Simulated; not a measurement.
Reactions of `O[SiH2]C[Si](O)(Cl)Cl`.

Isolated molecules relaxed with PBE0-D4/def2-TZVP; ΔE leaves out vibrations. CBS: MP2 limit from def2 TZ/QZ plus the TZ coupled-cluster correction, frozen cores. This one scheme is used for every species. Each species was taken in one conformer, which may not be the lowest.

Task: Order these by ΔE at CCSD(T)/CBS, lowest first. (Estimate.)
A. `O[SiH2]C[Si](O)(Cl)Cl` + H₂ → `O[SiH](Cl)Cl` + `C[SiH2]O`
B. `O[SiH2]C[Si](O)(Cl)Cl` → `CO[Si@H](Cl)[Si@H](O)Cl`
C. `O[SiH2]C[Si](O)(Cl)Cl` + H₂ → `O[SiH2]C[SiH](O)Cl` + HCl
D. `O[SiH2]C[Si](O)(Cl)Cl` + NH₃ → `N[Si](O)(Cl)Cl` + `C[SiH2]O`
E. `O[SiH2]C[Si](O)(Cl)Cl` → `O[Si@H](Cl)C[Si@H](O)Cl`
F. `O[SiH2]C[Si](O)(Cl)Cl` + CH₃OH → `CO[Si](O)(Cl)Cl` + `C[SiH2]O`
G. `O[SiH2]C[Si](O)(Cl)Cl` + H₂O → `OC[SiH2]O` + `O[SiH](Cl)Cl`
H. `O[SiH2]C[Si](O)(Cl)Cl` + H–F → `O[Si](F)(Cl)Cl` + `C[SiH2]O`

Result: H (-26.1 kcal/mol), F (-20.0 kcal/mol), D (-8.5 kcal/mol), E (-1.2 kcal/mol), A (+2.9 kcal/mol), C (+20.1 kcal/mol), B (+32.8 kcal/mol), G (+36.4 kcal/mol).

Largest T1 diagnostic: 0.011, for `CO[Si@H](Cl)[Si@H](O)Cl`.

Wall-clock times of runs on species here: PBE0-D4/def2-TZVP relaxation (16 runs), 0.15 to 85 s each. They ran on 2 threads of AMD EPYC 7R13 or Arm Neoverse V1 (where recorded), plus one NVIDIA H100 GPU for 6 of the runs. Some shared hosts and GPUs; development build.
